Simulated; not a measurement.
Computed with frozen-core CCSD(T)/cc-pVTZ // B3LYP-D3(BJ)/def2-TZVP.

Input:
```yaml
crystal:
  periodic: [false, false, false]
  atoms:
    - { symbol: C, position_ang: [-0.748139, -0.446814, 0.063501] }
    - { symbol: C, position_ang: [0.023613, 0.788239, -0.322375] }
    - { symbol: O, position_ang: [-0.453746, 1.770748, -0.804164] }
    - { symbol: Se, position_ang: [1.970867, 0.747561, 0.009686] }
    - { symbol: H, position_ang: [-0.634997, -0.636371, 1.131669] }
    - { symbol: H, position_ang: [-1.799245, -0.299116, -0.178972] }
    - { symbol: H, position_ang: [-0.358702, -1.312442, -0.473494] }
    - { symbol: H, position_ang: [2.000349, -0.611805, 0.574147] }
basis:
  gaussian: { orbitals: cc-pVTZ }
correlation:
  method: ccsd_t
```

Output:

```
WARN dft: RAYON_NUM_THREADS=2 ignored (pool sized by the plan → 2); use --threads N
Functional definition: HF
1123 factors; integrals over basis functions are off by at most 9.8e-4 eV
mean field evaluation 1: about -69463.2341 eV, gradient 3.9e1 eV
mean field evaluation 2: about -69463.4208 eV, gradient 3.9e1 eV
mean field evaluation 4: about -69466.9522 eV, gradient 4.6e0 eV
mean field evaluation 8: about -69467.0571 eV, gradient 5.5e-1 eV
mean field evaluation 16: about -69467.0607 eV, gradient 1.9e-6 eV
mean field -69467.06073853 eV, -2552.8673956761 hartree, gradient 1.9e-6 eV, S^2 0.000000; 0 other end points of the search recorded, 0 dependent functions left out
12 core orbitals not correlated
reference -69467.06073853 eV, -2552.8673956761 hartree; 17, 17 occupied and 160, 160 virtual orbitals, 1123 factors
second order -21.43709985 eV of doubles, -0.00000000 eV of singles
cycle   1  -21.34635575 eV  change    9.1e-2 eV  update   1.2e-1
cycle   2  -21.94147562 eV  change   -6.0e-1 eV  update   3.9e-2
cycle   3  -22.09381914 eV  change   -1.5e-1 eV  update   2.1e-2
cycle   4  -22.07956334 eV  change    1.4e-2 eV  update   5.8e-3
cycle   5  -22.07734836 eV  change    2.2e-3 eV  update   2.9e-3
cycle   6  -22.07869311 eV  change   -1.3e-3 eV  update   1.1e-3
cycle   7  -22.07801674 eV  change    6.8e-4 eV  update   4.9e-4
cycle   8  -22.07793058 eV  change    8.6e-5 eV  update   1.8e-4
cycle   9  -22.07800172 eV  change   -7.1e-5 eV  update   6.8e-5
cycle  10  -22.07798513 eV  change    1.7e-5 eV  update   2.7e-5
perturbative correction -0.99876761 eV, -0.0367040326 hartree
Total energy: -69490.13749127 eV, -2553.7154506972 hartree
```

Cost: very roughly 60 core-seconds.
